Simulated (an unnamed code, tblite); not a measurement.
Removing and adding an electron: `CCC(CC(C)C(=O)OC)C(=O)OC`. Charge 0, multiplicity 1. Geometry: PBE-D4/def2-SVP. The unnamed code, gas phase; energy differences of separate SCF runs; the oxidised species was run as a doublet alone; the reduced species was run as a doublet alone.

The xTB rows come from tblite. HOMO above LUMO, or a gap near zero within one spin, warns that the state may not be the lowest or that an electron is smeared out.

(1) Estimate orbital energies and vertical ionisation energies and electron affinities at: GFN1-xTB; GFN2-xTB; PBE-D4/def2-SVP; PBE0-D4/def2-SVP.

Results:

(1) 
```json
{"level": "GFN1-xTB", "−HOMO (eV)": "12.44", "vertical IE (eV)": "14.79", "−LUMO (eV)": "7.29", "vertical EA (eV)": "4.58", "HOMO–LUMO gap (eV)": "5.14", "IE − EA (eV)": "10.21", "remarks": "–"}
{"level": "GFN2-xTB", "−HOMO (eV)": "11.18", "vertical IE (eV)": "13.48", "−LUMO (eV)": "6.57", "vertical EA (eV)": "3.88", "HOMO–LUMO gap (eV)": "4.61", "IE − EA (eV)": "9.60", "remarks": "–"}
{"level": "PBE-D4/def2-SVP", "−HOMO (eV)": "6.03", "vertical IE (eV)": "8.62", "−LUMO (eV)": "0.87", "vertical EA (eV)": "-1.44", "HOMO–LUMO gap (eV)": "5.16", "IE − EA (eV)": "10.06", "remarks": "HOMO above zero (-1 doublet), gap within one spin near zero (+1 doublet), gap within one spin near zero (-1 doublet)"}
{"level": "PBE0-D4/def2-SVP", "−HOMO (eV)": "7.75", "vertical IE (eV)": "9.43", "−LUMO (eV)": "-0.20", "vertical EA (eV)": "-1.74", "HOMO–LUMO gap (eV)": "7.95", "IE − EA (eV)": "11.17", "remarks": "HOMO above zero (-1 doublet)"}
```

   A HOMO above zero means that the electron is unbound at that level or that self-interaction error raises the level; the energy of removing that electron tells which. Raw xTB energy differences between charge states are shifted by several eV; the methods need an empirical correction for them. Sets without diffuse functions give affinities that are too small. A negative affinity means that the extra electron isn't bound; its size then hangs on the basis.

Wall times with 32 atoms in the input: PBE-D4/def2-SVP single point in the unnamed code (3 runs), 14 to 22 s each on 6 threads; PBE0-D4/def2-SVP single point in the unnamed code (3 runs), 23 to 42 s each on 6 threads. They ran on Intel Xeon at 2.5 GHz. The hosts were shared, and the unnamed code was a development build.
